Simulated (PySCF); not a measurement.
An unknown is described by computed data only.

Formula: C7H4FN.

| Quantity | Value |
| --- | --- |
| 13C NMR | chemical shifts (computed TMS as zero) by class: 172.7 (1 C), 136.6 (1 C), 135.2 (1 C), 126.9 (1 C), 125.9 (1 C), 123.4 (1 C), 119.7 (1 C) ppm [GIAO PBE0/pcSseg-1] |
| Rotational structure | rotational constants A, B, C: 3.421, 1.200, 0.888 GHz [GFN2-xTB] |
| 1H NMR | chemical shifts (computed TMS as zero) by class: 7.76 (1 H), 7.73 (1 H), 7.67 (1 H), 7.58 (1 H) ppm [GIAO PBE0/pcSseg-1] |
| NMR, other nuclei | isotropic shieldings of nuclei other than C and H, by class: -51 (1 N), 283 (1 F) ppm [GIAO PBE0/pcSseg-1] |
| Dipole | 3.93 D [PBE0/pcSseg-1] |

Gas-phase values; electronic properties from PySCF, density fitting. Levels stand in brackets. Isolated species at its GFN2-xTB geometry, gas phase. NMR values are class means; diastereotopic atoms form classes of their own.

Q: Give a SMILES that accounts for the data.

A: Numbering: `[N:1]#[C:2][c:3]1[cH:4][cH:5][cH:6][c:7]([F:8])[cH:9]1`. Its formula, C7H4FN, gives 6 degrees of unsaturation: 1 ring and 5 π bonds in the structure found (Kekulé form). 7 carbons fall into 7 classes; from least to most shielded: aromatic C–F carbon [C7] (172.7 ppm), aromatic CH carbon [C5] (136.6 ppm), aromatic CH carbon [C4] (135.2 ppm), aromatic CH carbon [C9] (126.9 ppm), aromatic CH carbon [C6] (125.9 ppm), nitrile carbon [C2] (123.4 ppm), substituted aromatic carbon [C3] (119.7 ppm). Hydrogen classes from least to most shielded: 1 H on an aromatic CH carbon, C5 (7.76 ppm), 1 H on an aromatic CH carbon, C4 (7.73 ppm), 1 H on an aromatic CH carbon, C9 (7.67 ppm), 1 H on an aromatic CH carbon, C6 (7.58 ppm). The other shieldings belong to: -51 ppm, nitrile nitrogen [N1]; 283 ppm, aryl fluorine [F8]. The optimised geometry has point group Cs and is an asymmetric top. Structure: `N#Cc1cccc(F)c1`. Computed isomers that give other values at the same levels: `N#Cc1ccccc1F` (13C chemical shifts (computed TMS as zero) by class: 175.0 (1 C), 142.0 (1 C), 139.8 (1 C), 129.6 (1 C), 122.8 (1 C), 119.5 (1 C), 106.7 (1 C) ppm); `C=C/C(F)=C\C#CC#N` (13C chemical shifts (computed TMS as zero) by class: 187.0 (1 C), 133.5 (1 C), 133.2 (1 C), 111.5 (1 C), 94.0 (1 C), 83.7 (1 C), 79.6 (1 C) ppm); `N#C/C=C1/C=CC=C1F` (13C chemical shifts (computed TMS as zero) by class: 167.8 (1 C), 160.3 (1 C), 142.7 (1 C), 120.6 (1 C), 120.1 (1 C), 118.2 (1 C), 110.9 (1 C) ppm). The assignments are read from this structure; whether some other isomer fits the data as well wasn't checked.

Run times: 4 timed runs behind this (PBE0/pcSseg-1 NMR shielding; inputs of 13 atoms) needed 22 to 69 s of wall time each, on one thread of Intel Xeon at 2.5 GHz or Intel Xeon at 2.7 GHz (where recorded). Some hosts were shared with other jobs.
